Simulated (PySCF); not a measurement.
C2H8AlFO, singlet, geometry from GFN2-xTB (such geometries of metal compounds can be far from the true shape), with bond 4-1 at 1.8 times its length; CASSCF(6,6)/STO-3G run with PySCF.

The PySCF input:
```python
from pyscf import gto, scf, mcscf, mp
import numpy

mol = gto.Mole()
mol.atom = '''
    Al    0.34895614   -1.19972222    0.00705822
    H     1.50342642   -1.25158736    1.04220817
    H     0.68880529   -1.50334634   -1.47595964
    F    -2.39792452   -1.88594297    0.96427372
    C     1.28037710    1.37475300   -0.55164260
    O     0.13389900    0.68402688   -0.11170299
    C    -0.97366785    1.51672575    0.16334141
    H     1.62567208    2.07899694    0.21019453
    H     2.04332255    0.61661254   -0.72265695
    H     1.07775881    1.90966413   -1.48352236
    H    -1.27972620    2.06016570   -0.73523238
    H    -0.73221695    2.22937365    0.95723560
    H    -1.78112134    0.86402579    0.48980565
'''
mol.basis = 'sto-3g'
mol.verbose = 4
mol.build()

mf = scf.RHF(mol)
mf.kernel()
mc = mcscf.CASSCF(mf, 6, 6)
mc.fix_spin_(ss=0.0)
noons, natorbs = mcscf.addons.make_natural_orbitals(mp.MP2(mf).run())
mc.kernel(natorbs)
occ = numpy.linalg.eigvalsh(mc.fcisolver.make_rdm1(mc.ci, mc.ncas, mc.nelecas))[::-1]
ss = mc.fcisolver.spin_square(mc.ci, mc.ncas, mc.nelecas)[0]
print('natural occupations', occ.round(4), ' <S^2>', round(ss, 4))
```

It wrote (shortened):

```
PySCF version 2.14.0

[INPUT] verbose = 4
[INPUT] num. atoms = 13
[INPUT] num. electrons = 50
[INPUT] charge = 0
[INPUT] spin (= nelec alpha-beta = 2S) = 0
[INPUT] symmetry False subgroup None
[INPUT] Mole.unit = angstrom
[INPUT] Symbol           X                Y                Z      unit          X                Y                Z       unit  Magmom
[INPUT]  1 Al     0.348956140000  -1.199722220000   0.007058220000 AA    0.659431534085  -2.267146421355   0.013338102727 Bohr   0.0
[INPUT]  2 H      1.503426420000  -1.251587360000   1.042208170000 AA    2.841064182235  -2.365157331367   1.969488006084 Bohr   0.0
[INPUT]  3 H      0.688805290000  -1.503346340000  -1.475959640000 AA    1.301653351252  -2.840912852967  -2.789159490512 Bohr   0.0
[INPUT]  4 F     -2.397924520000  -1.885942970000   0.964273720000 AA   -4.531420610179  -3.563915699849   1.822213239916 Bohr   0.0
[INPUT]  5 C      1.280377100000   1.374753000000  -0.551642600000 AA    2.419562055165   2.597906658924  -1.042453432643 Bohr   0.0
[INPUT]  6 O      0.133899000000   0.684026880000  -0.111702990000 AA    0.253032438353   1.292623465041  -0.211088058395 Bohr   0.0
[INPUT]  7 C     -0.973667850000   1.516725750000   0.163341410000 AA   -1.839965572794   2.866196273576   0.308670529700 Bohr   0.0
[INPUT]  8 H      1.625672080000   2.078996940000   0.210194530000 AA    3.072074999552   3.928734830409   0.397210094582 Bohr   0.0
[INPUT]  9 H      2.043322550000   0.616612540000  -0.722656950000 AA    3.861320003648   1.165228825572  -1.365623717514 Bohr   0.0
[INPUT] 10 H      1.077758810000   1.909664130000  -1.483522360000 AA    2.036668979237   3.608742195606  -2.803450960068 Bohr   0.0
[INPUT] 11 H     -1.279726200000   2.060165700000  -0.735232380000 AA   -2.418332032430   3.893148944223  -1.389387836112 Bohr   0.0
[INPUT] 12 H     -0.732216950000   2.229373650000   0.957235600000 AA   -1.383689499264   4.212905627822   1.808913120684 Bohr   0.0
[INPUT] 13 H     -1.781121340000   0.864025790000   0.489805650000 AA   -3.365831527218   1.632772107661   0.925598532765 Bohr   0.0

nuclear repulsion = 224.280998833052
number of shells = 25
number of NR pGTOs = 111
number of NR cGTOs = 37
basis = sto-3g
ecp = {}

******** <class 'pyscf.scf.hf.RHF'> ********
method = RHF
initial guess = minao
damping factor = 0
level_shift factor = 0
DIIS = <class 'pyscf.scf.diis.CDIIS'>
diis_start_cycle = 1
diis_space = 8
diis_damp = 0
SCF conv_tol = 1e-09
SCF conv_tol_grad = None
SCF max_cycles = 50
direct_scf = True
direct_scf_tol = 1e-13
Set gradient conv threshold to 3.16228e-05
Initial guess from minao.
init E= -490.058454935732
  HOMO = -0.339643888479197  LUMO = 0.00506284022677028  gap/eV = 9.37995
cycle= 1 E= -489.947227197232  delta_E= 0.111  |g|= 0.381  |ddm|= 3.82
  HOMO = 0.171205471257366  LUMO = 0.220131504181657  gap/eV = 1.33135
cycle= 2 E= -489.98140126526  delta_E= -0.0342  |g|= 0.418  |ddm|=  2.4
  HOMO = -0.0273022902947205  LUMO = 0.21336580855069  gap/eV = 6.54891
cycle= 3 E= -490.09305985991  delta_E= -0.112  |g|= 0.0981  |ddm|= 1.34
  HOMO = -0.0456082081082317  LUMO = 0.227169618567278  gap/eV = 7.42266
cycle= 4 E= -490.100777794306  delta_E= -0.00772  |g|= 0.0227  |ddm|= 0.304
  HOMO = -0.0712194064442533  LUMO = 0.234654659082953  gap/eV = 8.32326
cycle= 5 E= -490.101086912111  delta_E= -0.000309  |g|= 0.00298  |ddm|= 0.053
  HOMO = -0.0669045804111936  LUMO = 0.231010921842923  gap/eV = 8.10669
cycle= 6 E= -490.101091764262  delta_E= -4.85e-06  |g|= 0.000743  |ddm|= 0.00649
  HOMO = -0.0659603406076257  LUMO = 0.230763891245875  gap/eV = 8.07428
cycle= 7 E= -490.101092230201  delta_E= -4.66e-07  |g|= 0.000226  |ddm|= 0.00209
  HOMO = -0.0662183550406322  LUMO = 0.230876883420635  gap/eV = 8.08437
cycle= 8 E= -490.10109231602  delta_E= -8.58e-08  |g|= 0.000155  |ddm|= 0.000803
  HOMO = -0.0663146207294892  LUMO = 0.23089082602335  gap/eV = 8.08737
cycle= 9 E= -490.101092406502  delta_E= -9.05e-08  |g|= 0.000106  |ddm|= 0.00117
  HOMO = -0.0662675484526863  LUMO = 0.230872627533093  gap/eV = 8.08560
cycle= 10 E= -490.101092483028  delta_E= -7.65e-08  |g|= 2.73e-05  |ddm|= 0.00197
  HOMO = -0.0662690389094853  LUMO = 0.230878899745366  gap/eV = 8.08581
cycle= 11 E= -490.101092487378  delta_E= -4.35e-09  |g|= 4.19e-06  |ddm|= 0.000554
  HOMO = -0.0662688086704967  LUMO = 0.230878843150797  gap/eV = 8.08580
cycle= 12 E= -490.101092487399  delta_E= -2.11e-11  |g|= 6.29e-07  |ddm|= 3.19e-05
  HOMO = -0.0662689229315883  LUMO = 0.230878767304235  gap/eV = 8.08580
Extra cycle  E= -490.1010924874  delta_E= -9.09e-13  |g|= 2.13e-07  |ddm|= 1.06e-06
converged SCF energy = -490.1010924874

******** <class 'pyscf.mp.mp2.RMP2'> ********
nocc = 25, nmo = 37
E(RMP2) = -490.351968876091  E_corr = -0.250876388691423
E(SCS-RMP2) = -490.383127600711  E_corr = -0.282035113311067
E_corr(same-spin) = -0.0219421766753554
E_corr(oppo-spin) = -0.228934212016068

******** <class 'pyscf.mcscf.mc1step.CASSCF'> ********
CAS (3e+3e, 6o), ncore = 22, nvir = 9
max_cycle_macro = 50
max_cycle_micro = 4
conv_tol = 1e-07
conv_tol_grad = None
orbital rotation max_stepsize = 0.02
orbital rotation threshold for CI restart = 0.01
augmented hessian ah_max_cycle = 30
augmented hessian ah_conv_tol = 1e-12
augmented hessian ah_linear dependence = 1e-14
augmented hessian ah_level shift = 1e-08
augmented hessian ah_start_tol = 2.5
augmented hessian ah_start_cycle = 3
augmented hessian ah_grad_trust_region = 3
kf_trust_region = 3
kf_interval = 4
ci_response_space = 4
ci_grad_trust_region = 3
with_dep4 0
natorb = False
canonicalization = True
sorting_mo_energy = False
ao2mo_level = 2
internal_rotation = False
******** <class 'pyscf.fci.addons.SpinPenaltyFCISolver'> ********
max. cycles = 50
conv_tol = 1e-08
davidson only = True
linear dependence = 1e-12
level shift = 0.001
max iter space = 12
nroots = 1
pspace_size = 400
spin = None
CASCI E = -490.266530420010  S^2 = 0.0000000
Set conv_tol_grad to 0.000316228
macro iter   1 ( 21 JK    4 micro), CASSCF E = -490.276265179492  dE = -9.73475948e-03  S^2 = 0.0000000
               |grad[o]|=0.0879  |grad[c]|=0.0638  |ddm|=0.0135  |maxRot[o]|=0.282
macro iter   2 ( 15 JK    4 micro), CASSCF E = -490.276950667204  dE = -6.85487712e-04  S^2 = 0.0000000
               |grad[o]|=0.0154  |grad[c]|=0.0109  |ddm|=0.00456  |maxRot[o]|=0.0464
macro iter   3 ( 13 JK    4 micro), CASSCF E = -490.277180523549  dE = -2.29856345e-04  S^2 = 0.0000000
               |grad[o]|=0.00348  |grad[c]|=0.00424  |ddm|=0.00103  |maxRot[o]|=0.0254
macro iter   4 (  8 JK    3 micro), CASSCF E = -490.277232147274  dE = -5.16237249e-05  S^2 = 0.0000000
               |grad[o]|=0.00159  |grad[c]|=0.00076  |ddm|=0.000392  |maxRot[o]|=0.016
macro iter   5 (  3 JK    1 micro), CASSCF E = -490.277233144971  dE = -9.97696361e-07  S^2 = 0.0000000
               |grad[o]|=0.000236  |grad[c]|=0.000256  |ddm|=8.29e-05  |maxRot[o]|=0.00243
macro iter   6 (  3 JK    1 micro), CASSCF E = -490.277233149286  dE = -4.31572289e-09  S^2 = 0.0000000
               |grad[o]|=2.86e-05  |grad[c]|=3.86e-05  |ddm|=2.86e-05  |maxRot[o]|=0.000232
1-step CASSCF converged in   6 macro ( 63 JK  17 micro) steps
CASSCF canonicalization
Density matrix diagonal elements [1.97887225 1.97575407 1.33796028 0.66200345 0.02226808 0.02314187]
CASSCF energy = -490.277233149286
CASCI E = -490.277233149286  E(CI) = -8.77763083160835  S^2 = 0.0000000
natural occupations [1.9795 1.9761 1.3668 0.6331 0.0229 0.0216]  <S^2> 0.0
```
